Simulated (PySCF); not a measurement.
**C₆ coefficients of unlike pairs at r2SCANh**

Calculated with PySCF 2.14 from the dipole response of each species, C₆(A,B) = (3/π) ∫ α_A(iu) α_B(iu) du, in atomic units, from isotropic polarisabilities. For ions this is the dispersion term alone; charge-induced terms of lower order in 1/R come first.

```
species                configuration                                                                                              basis      relativity  α (bohr³)  C₆ (like pair)
   Se³⁺       [Ar] 3d10 4s2 4p1 (2P)                          x2c-TZVPPall with one added diffuse shell each of s, p, d type (7s6p5d1f)   spin-free X2C      6.605           23.06
   At³⁺  [Xe] 4f14 5d10 6s2 6p2 (3P)  aug-cc-pVQZ-PP with one added diffuse shell each of s, p, d, f, g type with ECP60MDF (8s8p6d4f3g)  core potential      11.29           78.05
      I       [Kr] 4d10 5s2 5p5 (2P)                                                                         aug-cc-pVTZ-DK3 (8s7p5d2f)   spin-free X2C      32.93           364.9
   Mn³⁺                [Ar] 3d4 (5D)                 x2c-QZVPPall with one added diffuse shell each of s, p, d, f, g type (12s8p6d5f3g)   spin-free X2C      1.981           4.951
```

Task: Estimate C₆ for Mn³⁺ with I.

Result: The integral gives 35.22. The combination rule 2 C_A C_B / (C_A α_B/α_A + C_B α_A/α_B) gives 34.66 and the geometric mean 42.51.

No spin-orbit coupling is included, so At³⁺, close to jj coupling, stand for model states.

The other pairs:

| pair | C₆ |
| --- | --- |
| Mn³⁺, Se³⁺ | 9.708 |
| I, Se³⁺ | 89.94 |
| Mn³⁺, At³⁺ | 18.66 |
| I, At³⁺ | 161.7 |
| At³⁺, Se³⁺ | 42.15 |
